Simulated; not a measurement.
`CO[CH](C)[AlH2]` + H₂ → `C[CH2][AlH2]` + CH₃OH at 600 K and 1 bar (hydrogenolysis of a C–O bond).

Computed with an electronic-structure code on PBE0-D4/def2-TZVP structures; ΔE is electronic, products minus reactants. CCSD(T)/CBS is the MP2 limit (def2-TZVPP, def2-QZVPP) plus CCSD(T) − MP2 in def2-TZVPP, frozen cores. This one scheme is used for every species. One conformer a species, not always the lowest.

| species | CCSD(T)/CBS energy (Eh) | H − E (kJ/mol) | S (J/(mol·K)) |
| --- | --- | --- | --- |
| `CO[CH](C)[AlH2]` | -436.71402 | 360.8 | 470.9 |
| H₂ | -1.17544 | 43.9 | 150.8 |
| `C[CH2][AlH2]` | -322.31200 | 254.0 | 384.9 |
| CH₃OH | -115.61712 | 163.6 | 277.3 |

H − E and S are ideal-gas, rigid-rotor, harmonic terms from PBE0-D4/def2-TZVP, for one conformer and one mirror image of each species. For small species the MP2-based limit differs from directly extrapolated CCSD(T) by up to some mEh (0.8 for H₂); such offsets cancel only in part. 1 Eh = 2625.50 kJ/mol, R = 8.31446 J/(mol·K).

Task: By hand: ΔE, ΔH, ΔS and ΔG.

Result: ΔE = (-322.31200) + (-115.61712) − (-436.71402) − (-1.17544) = -0.03966 Eh = -104.1 kJ/mol. Δ(H − E) = 254.0 + 163.6 − 360.8 − 43.9 = 12.9, so ΔH = -91.2 kJ/mol. ΔS = 384.9 + 277.3 − 470.9 − 150.8 = 40.5 J/(mol·K). ΔG = -91.2 − 600 × (40.5)/1000 = -115.5 kJ/mol.

Task: By hand: the equilibrium constant, and the temperature at which ΔG would vanish if ΔH and ΔS stayed fixed.

Result: log₁₀ K = −ΔG/(RT ln 10) = 10.1. ΔH and −TΔS have one sign here, so there is no such temperature.

ΔH outweighs TΔS. A doubt of 5 kJ/mol in ΔE shifts log₁₀ K by 0.4 here. Other conformers and mirror images would add mixing entropy, several J/(mol·K) or more a flexible species. These are equilibria of isolated gas molecules and say nothing of rates. Largest T1 diagnostic: 0.011 (customary marks: 0.02 for closed shells, 0.045 for open ones).

Wall times of runs on species here (2 to 14 atoms): PBE0-D4/def2-TZVPP single point (4 runs), 0.05 to 2 s each on 2 to 4 threads; MP2/def2-QZVPP single point (2 runs), 12 to 19 s each on 2 to 4 threads; PBE0-D4/def2-TZVP relaxation (4 runs), 0.15 to 44 s each on 2 to 4 threads; CCSD(T)/def2-QZVPP single point (2 runs), 0.15 to 87 s each on 2 threads. The processor was Intel Xeon Platinum 8581C (where recorded). Some hosts were shared, so the times are rough. The program was a development build.
